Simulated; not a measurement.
Reactions of `[SiH3][O][Zn][Cl]`.

Program: an electronic-structure code. Geometries: PBE0-D4/def2-TZVP. ΔE: electronic, gas phase. CBS: MP2 limit from def2 TZ/QZ plus the TZ coupled-cluster correction, frozen cores. This one scheme is used for every species. Double bonds are as drawn, so ΔE can hold a change between cis and trans. DFT in def2-TZVPP. For Ga outer-core shells are correlated without core-valence functions, which leaves a few kJ/mol of doubt a bond. Scalar relativity is left out up to krypton. Each species was taken in one conformer, which may not be the lowest.

```csv
reaction,HF/CBS(def2) (eV),ωB97M-V (eV),ωB97X-V (eV),r2SCAN-D4 (eV)
`[SiH3][O][Zn][Cl]` + `C/C=N/C` → `C/C=N\[SiH3]` + `C[O][Zn][Cl]`,1.43,1.30,1.30,1.27
`[SiH3][O][Zn][Cl]` + `N[Si]N([SiH3])[SiH3]` → `[NH2][Zn][O][SiH3]` + `[SiH3]N([SiH3])[Si]Cl`,1.11,0.73,0.77,0.72
`[SiH3][O][Zn][Cl]` + `CO[Si]N` → `C[O][Zn][O][SiH3]` + `N[Si]Cl`,1.31,1.06,1.06,1.01
`[SiH3][O][Zn][Cl]` + `C[O][Al]([F])[O]C` → `C[O][Al]([F])[O][SiH3]` + `C[O][Zn][Cl]`,0.02,-0.01,-0.01,-0.04
`[SiH3][O][Zn][Cl]` + `[OH][GaH][F]` → `[SiH3][O][ZnH]` + `[OH][Ga]([F])[Cl]`,0.25,0.09,0.10,0.05
`[SiH3][O][Zn][Cl]` + H₂ → `[SiH3][O][ZnH]` + HCl,1.12,0.94,0.97,0.98
`[SiH3][O][Zn][Cl]` + H–F → `[F][Zn][Cl]` + `O[SiH3]`,-0.16,-0.11,-0.12,-0.12
`[SiH3][O][Zn][Cl]` + NH₃ → `[NH2][Zn][O][SiH3]` + HCl,1.51,1.18,1.19,1.16
`[SiH3][O][Zn][Cl]` + H₂O → `[OH][Zn][O][SiH3]` + HCl,1.20,0.99,0.97,0.95
`[SiH3][O][Zn][Cl]` + `CNC` → `C[N](C)[Zn][Cl]` + `O[SiH3]`,0.82,0.53,0.56,0.51
```

Question: Give the CCSD(T)/CBS values in the same order. (Estimate.)

Answer: The calculation gave: 1.36, 0.77, 1.07, -0.01, 0.19, 1.07, -0.05, 1.20, 1.01, 0.57 eV.

Largest T1 diagnostic: 0.016, for `[OH][Zn][O][SiH3]`.

Wall times of runs on species here (2 to 13 atoms): PBE0-D4/def2-TZVPP single point (25 runs), 0.05 to 4.9 s each on 2 to 8 threads, plus one NVIDIA H100 GPU for 2 of the runs; PBE0-D4/def2-TZVP vibrational analysis (24 runs), 0.15 s to 4.2 min each on 2 to 8 threads, plus one NVIDIA H100 GPU for one of the runs. They ran on various AMD EPYC, Arm Neoverse and Intel Xeon processors (where recorded). Some hosts and some GPUs were shared, so the times are rough. The program was a development build.
